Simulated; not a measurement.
Calculated with an electronic-structure code (gas phase, PBE0-D4/def2-TZVP geometries, no zero-point term in ΔE). CCSD(T)/CBS is the MP2 limit (def2-TZVPP, def2-QZVPP) plus CCSD(T) − MP2 in def2-TZVPP, frozen cores. DFT in def2-TZVPP. Each species was taken in one conformer, which may not be the lowest. Close contacts that the SMILES don't draw, and that count in the energies: O···B 1.68 Å in `BCO`.

Reaction (redistribution): `C[SiH](F)BS` + `BCO` → `BCBS` + `C[SiH](O)F`

`C[SiH](F)BS`:

Cartesian coordinates in Å:
```
C 0.425 -0.874 1.172
Si 0.010 -0.689 -0.635
F 1.188 -1.384 -1.486
B -0.216 1.214 -1.232
S -0.769 2.511 -0.174
H -0.399 -0.515 1.797
H 1.325 -0.314 1.437
H 0.589 -1.925 1.419
H -1.241 -1.446 -0.934
H -0.026 1.575 -2.355
H -0.885 1.847 0.992
```

`BCO`:

Z-matrix (Å, degrees):
```
B
O 1 1.676
C 1 1.551 2 55.2
H 1 1.199 2 109.7 3 -111.5
H 1 1.194 2 109.5 3 113.5
H 2 0.963 1 108.4 3 101.3
H 3 1.085 1 122.4 2 96.4
H 3 1.086 1 122.7 2 -100.9
```

`BCBS`:

```xyz
10

B    -0.954    0.373    1.068
C    -0.618   -0.367   -0.253
B     0.938   -0.528   -0.224
S     2.079    0.489   -1.133
H    -1.251    1.532    1.065
H    -0.873   -0.199    2.116
H    -1.015   -1.389   -0.194
H    -0.971    0.148   -1.148
H     1.471   -1.343    0.468
H     1.194    1.283   -1.764
```

`C[SiH](O)F`:

```xyz
9

C     1.043    0.062   -0.493
Si   -0.574    0.367    0.354
O    -1.681   -0.799    0.065
F    -0.276    0.451    1.925
H     1.748    0.868   -0.275
H     0.907    0.011   -1.576
H     1.496   -0.876   -0.161
H    -1.224    1.631   -0.045
H    -1.439   -1.715    0.206
```

| level | ΔE (kJ/mol) | difference from CCSD(T)/CBS |
| --- | --- | --- |
| LDA (SPW92) | -221.9 | 30.8 |
| BLYP-D4 | -238.6 | 14.1 |
| r2SCANh-D4 | -249.7 | 3.0 |
| r2SCAN0-D4 | -254.2 | -1.5 |
| BLYP | -239.5 | 13.2 |
| PBE0 | -237.9 | 14.8 |
| r2SCANh | -250.0 | 2.7 |
| BHLYP | -265.3 | -12.6 |
| CCSD(T)/def2-TZVPP | -248.1 | 4.6 |
| HF/def2-QZVPP | -287.9 | -35.2 |
| CCSD(T)/CBS | -252.7 | 0 |

Largest T1 diagnostic among the species: 0.014.

From BLYP to BHLYP (50 % exact exchange), in def2-TZVPP and without D4, ΔE moves by −25.8 kJ/mol. Leaving LDA and LC-ωPBE aside and taking each functional with its dispersion term where it has one, the values, not all of them listed here, spread over 40.2 kJ/mol, from BHLYP-D4 to PBE-D4. At CCSD(T), def2-SVP lies +26.9 kJ/mol from the extrapolated value and def2-TZVPP +4.6 kJ/mol.

CCSD(T)/CBS has its own doubt, a few kJ/mol and more with outer-core shells, so smaller differences from it don't rank the levels.

Wall times of runs on species here (8 to 11 atoms): PBE-D4/def2-TZVPP single point (4 runs), 1.5 to 10 s each; PBE0-D4/def2-TZVPP single point (4 runs), 1.6 to 9.6 s each; LC-wPBE/def2-TZVPP single point (3 runs), 1.6 to 12 s each; r2SCANh-D4/def2-TZVPP single point (4 runs), 2.9 to 12 s each; PBE0-D4/def2-TZVP relaxation (4 runs), 16 s to 5.3 min each; PBE0-D4/def2-TZVP vibrational analysis (4 runs), 49 s to 5.5 min each. They ran on 2 to 4 threads of various Arm Neoverse and Intel Xeon processors (where recorded). Some hosts were shared with other jobs. The program was a development build.
